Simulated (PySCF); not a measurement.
# Fine-structure interval of Mt¹⁰⁰⁺ by level of theory

Mt¹⁰⁰⁺ [He] 2s2 2p5 [2p1/2^2 2p3/2^3, M_J = 3/2] → Mt¹⁰⁰⁺ [He] 2s2 2p5 [2p1/2^1 2p3/2^4, M_J = 1/2], as a difference of total energies. Calculation: PySCF 2.14, in an uncontracted even-tempered set (15 s from 120 bohr⁻², ratio 2.4; 14 p from 150 bohr⁻², ratio 2.4; 5 d from 500 bohr⁻², ratio 2.6; 4 f from 750 bohr⁻², ratio 2.6); the two-component X2C-1e Hamiltonian. Correlated levels: nothing frozen; the 22 highest virtual spinors dropped. "Screened" scales the spin-orbit matrix elements by Boettger's factors to mimic the two-electron term; Breit and QED terms are absent.

```
                    method  fine-structure interval (cm⁻¹)
 GHF (screened spin-orbit)                        76793000
GMP2 (screened spin-orbit)                        76798000
     GHF (bare spin-orbit)                        78825000
```
